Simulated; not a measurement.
Ta2+, 71 electrons, occupied as [Xe] 4f14 5d3.

All-electron calculation, Dirac Kohn-Sham, PBE, spin-unpolarised, spherical densities, finite nucleus; open shells fill j = l - 1/2 first; Fermi nuclear charge, rms radius 5.3507 fm. Program: a radial shooting solver on a logarithmic mesh with Libxc functionals.

Energy parts (hartree):
total: -15622.7851
kinetic: 17530.0947
electron-nucleus: -38919.0701
Hartree: 6083.1463
exchange-correlation: -316.9559

Orbitals (lengths in bohr, moments of r in powers of bohr; r(max) is where P^2 peaks):
orbital,occ.,eigenvalue (hartree),r(max),<r>,<r^2>
1s1/2,2,-2472.105,0.01168,0.01867,0.0004789
2s1/2,2,-424.9324,0.06705,0.07835,0.007318
2p1/2,2,-406.2062,0.04993,0.06487,0.005233
2p3/2,4,-359.5293,0.05666,0.07271,0.006436
3s1/2,2,-97.76895,0.1889,0.2043,0.04786
3p1/2,2,-89.42856,0.1770,0.1943,0.04397
3p3/2,4,-79.37996,0.1908,0.2088,0.05060
3d3/2,4,-65.27052,0.1497,0.1829,0.03932
3d5/2,6,-63.08173,0.1535,0.1874,0.04114
4s1/2,2,-20.37518,0.4294,0.4587,0.2378
4p1/2,2,-16.93358,0.4295,0.4644,0.2458
4p3/2,4,-14.61998,0.4587,0.4975,0.2817
4d3/2,4,-8.95892,0.4564,0.5164,0.3095
4d5/2,6,-8.53385,0.4657,0.5279,0.3233
5s1/2,2,-3.23282,0.9900,1.102,1.366
5p1/2,2,-2.23751,1.067,1.220,1.689
5p3/2,4,-1.91661,1.152,1.325,1.993
4f5/2,6,-1.50256,0.4388,0.6339,0.5112
4f7/2,8,-1.42972,0.4438,0.6448,0.5303
5d3/2,3,-0.68010,1.528,1.963,4.541
5d5/2,0,-0.65468,1.575,2.024,4.826

The highest occupied level is 5d3/2 at -18.507 eV. Summed over all electrons, <r^2> = 41.13 bohr^2, which gives a Langevin (diamagnetic) susceptibility term of -32.6 x 10^-6 cm^3/mol. For comparison, the ionisation energy in NIST's Atomic Spectra Database is 23 eV (theoretical). In exact Kohn-Sham theory the highest level is minus the ionisation energy, but local and semilocal functionals leave it too shallow, through self-interaction and a potential that decays too fast; potentials with the right tail come closer. The density falls to 0.001 e/bohr^3 at r = 3.74 bohr. The electron density at the nucleus is 1.313e+06 e/bohr^3.

Run on one thread of a shared host, so times are rough (Arm Neoverse V2): 0.16 s of CPU time, 0.16 s wall, 16 iterations on 2254 mesh points.

Beside tabulated values, note that spin-unpolarised runs miss the spin-polarisation part of the exchange energy of open shells.
